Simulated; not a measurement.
Start from `FC#C[SeH]` and change one atom or group to get `FC#CS`.

PBE0-D4/def2-TZVP geometries, multiplicity 1. Each molecule was computed in one conformer, which needn't be the lowest.

Scalar relativity is left out up to krypton.

```csv
property,`FC#C[SeH]`
HOMO energy (PBE0/def2-TZVPP) / eV,-6.74
HOMO–LUMO gap (ωB97M-V/def2-TZVPP) / eV,10.47
LUMO energy (PBE/def2-TZVPP) / eV,-1.27
HOMO energy (ωB97M-V/def2-TZVPP) / eV,-8.85
size of the dipole moment (PBE/def2-TZVPP) / D,0.66
HOMO energy (B3LYP/def2-TZVPP) / eV,-6.51
```

Problem. Give the same properties after the change, and the shifts. (Estimate.)

Solution. Computed: 
```csv
property,`FC#CS`,shift
HOMO energy (PBE0/def2-TZVPP) / eV,-6.88,-0.14
HOMO–LUMO gap (ωB97M-V/def2-TZVPP) / eV,10.92,0.45
LUMO energy (PBE/def2-TZVPP) / eV,-1.05,0.22
HOMO energy (ωB97M-V/def2-TZVPP) / eV,-9.00,-0.15
size of the dipole moment (PBE/def2-TZVPP) / D,0.83,0.17
HOMO energy (B3LYP/def2-TZVPP) / eV,-6.65,-0.14
```

With PBE0 the HOMO falls by 0.14 eV and the LUMO rises by 0.28 eV, so the gap widens by about 0.42 eV. PBE moves the HOMO by -0.09 eV and ωB97M-V by -0.15 eV. Dipoles are sizes alone; their direction can turn.

B3LYP here is the variant with VWN-RPA as its local correlation; programs differ in this.

Spin–orbit coupling is left out; it splits and shifts lone-pair levels of the heavy atoms by tenths of an eV.

Positive LUMOs are unbound, so they and the gaps depend on the basis.

Wall-clock times of runs on species here (5 atoms): PBE0-D4/def2-TZVPP single point (2 runs), 1.2 to 2.2 s each; B97M-V/def2-TZVPP single point (2 runs), 3.7 to 7 s each; wB97M-V/def2-TZVPP single point (2 runs), 4.4 to 8.5 s each; PBE0-D4/def2-TZVP relaxation (2 runs), 11 to 20 s each; PBE0-D4/def2-TZVP vibrational analysis (2 runs), 33 to 61 s each. They ran on 2 threads of Arm Neoverse V1 or Arm Neoverse V2. The hosts were shared, and the program was a development build.
